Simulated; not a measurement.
The same group exchange along the group O, S, Se.

Program: an electronic-structure code. Geometries: PBE0-D4/def2-TZVP. ΔE: electronic, gas phase. CBS: MP2 limit from def2 TZ/QZ plus the TZ coupled-cluster correction, frozen cores. This one scheme is used for every species. Functionals use def2-TZVPP. For Se outer-core shells are correlated without core-valence functions, which leaves a few kJ/mol of doubt a bond. Scalar relativity is left out up to krypton. Each species was taken in one conformer, which may not be the lowest.

```
                                    reaction  HF/CBS(def2) (kJ/mol)  PBE-D4 (kJ/mol)  ωB97M-V (kJ/mol)
       `BOC=C` + `CCCC` → `BO` + `C=CC(C)CC`                    -21              -30               -36
       `BSC=C` + `CCCC` → `BS` + `C=CC(C)CC`                     -6                2                -8
`B[Se]C=C` + `CCCC` → `B[SeH]` + `C=CC(C)CC`                     -7                0                -9
```

Question: Give the CCSD(T)/CBS values in the same order. (Estimate.)

Answer: the program gave: -41, -8, -8 kJ/mol.

Largest T1 diagnostic: 0.015, for `BS`.

Wall-clock times of runs on species here: PBE0-D4/def2-TZVP vibrational analysis (7 runs), 8 s to 3.1 min each. They ran on 2 to 4 threads of various AMD EPYC and Arm Neoverse processors (where recorded). Some shared hosts; development build.
